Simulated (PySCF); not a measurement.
This PySCF input asks for the NMR shieldings of `[H][As@OH25+]([H])(C)[AlH2-][S]CC`, C3H12AlAsS; the geometry comes from GFN2-xTB.

```python
import basis_set_exchange as bse
import numpy as np
from pyscf import gto, dft
from pyscf.prop import nmr

atoms = """
C    -2.900921    0.123778   -0.253878
C    -2.387749   -1.222353    0.208544
S    -0.702292   -1.118376    0.941513
Al   -0.151877    0.884091    0.203614
As    2.356053    0.934649    0.958846
C     2.960862   -0.665069    0.007400
H    -3.890150    0.024683   -0.699913
H    -2.955993    0.817160    0.587801
H    -2.221535    0.554571   -1.000728
H    -2.333505   -1.931400   -0.616825
H    -3.028182   -1.638406    0.985782
H     0.359236    0.963519   -1.276441
H    -0.702965    2.157039    0.888279
H     2.847890    1.935717   -0.034907
H     3.581617    1.123827    1.808017
H     2.981675   -1.508028    0.699976
H     2.231931   -0.890986   -0.775182
H     3.947146   -0.538099   -0.437833
"""
names = dict.fromkeys(["C", "S", "Al", "As", "H"], "pcSseg-1")
basis = {el: gto.basis.parse(bse.get_basis(n, elements=[el], fmt="nwchem")) for el, n in names.items()}
mol = gto.M(atom=atoms, basis=basis, charge=0, verbose=0)
mf = dft.RKS(mol, xc="PBE0")
mf.grids.level = 2
mf.grids.alignment = dft.numint.BLKSIZE   # the property module wants whole blocks of grid points
mf.conv_tol = 1e-9
mf.kernel()

calc = nmr.RKS(mf)   # GIAO
C = mf.mo_coeff
Co = C[:, mf.mo_occ > 0]
resp = mf.gen_response(singlet=True, hermi=2)
def vind(x):   # induced exchange potential for any number of trial vectors
    d = np.einsum("pi,xij,qj->xpq", C, 2 * x.reshape(-1, C.shape[1], Co.shape[1]), Co, optimize=True)
    return np.einsum("xpq,pi,qj->xij", resp(d - d.transpose(0, 2, 1)), C, Co, optimize=True).ravel()
mo1, _ = nmr.rhf.solve_mo1(calc, with_cphf=vind)
sigma = calc.kernel(mo1)
for i, s in enumerate(sigma):   # ppm
    w = np.linalg.eigvalsh((s + s.T) / 2)
    print("%2d %-2s iso %8.1f  s11 %8.1f  s22 %8.1f  s33 %8.1f" % (i, mol.atom_pure_symbol(i), w.mean(), *w))
```

Question: What are the results?

Answer: 
```
 0 C  iso    163.2  s11    146.0  s22    160.1  s33    183.5
 1 C  iso    160.0  s11    145.4  s22    157.2  s33    177.5
 2 S  iso    677.7  s11    495.6  s22    609.9  s33    927.5
 3 Al iso    400.1  s11    383.0  s22    405.7  s33    411.6
 4 As iso   1721.9  s11   1550.7  s22   1741.5  s33   1873.4
 5 C  iso    184.6  s11    172.4  s22    188.4  s33    192.9
 6 H  iso     29.9  s11     24.8  s22     26.6  s33     38.3
 7 H  iso     29.5  s11     25.7  s22     28.9  s33     33.8
 8 H  iso     30.4  s11     25.6  s22     31.3  s33     34.2
 9 H  iso     28.7  s11     22.5  s22     27.6  s33     36.1
10 H  iso     29.0  s11     22.8  s22     27.4  s33     36.8
11 H  iso     26.6  s11     22.3  s22     27.0  s33     30.5
12 H  iso     26.8  s11     22.4  s22     26.4  s33     31.6
13 H  iso     28.2  s11     21.6  s22     22.4  s33     40.6
14 H  iso     27.6  s11     20.3  s22     22.2  s33     40.3
15 H  iso     30.5  s11     25.9  s22     27.4  s33     38.2
16 H  iso     30.0  s11     23.8  s22     29.1  s33     36.9
17 H  iso     30.1  s11     23.5  s22     27.2  s33     39.7
```

These numbers come from an equivalent density-fitted implementation of the same equations, which agrees with the script to about 0.01 ppm for H and up to a few tenths of a ppm for heavy atoms, so last digits may differ.

Relativistic effects, spin–orbit coupling among them, are left out; they matter for As and for the light atoms bonded to it.

Size and cost of the density-fitted run: 200 basis functions, 82 s wall time on 1 thread of an Arm Neoverse N1, shared host; peak memory 1 GiB.
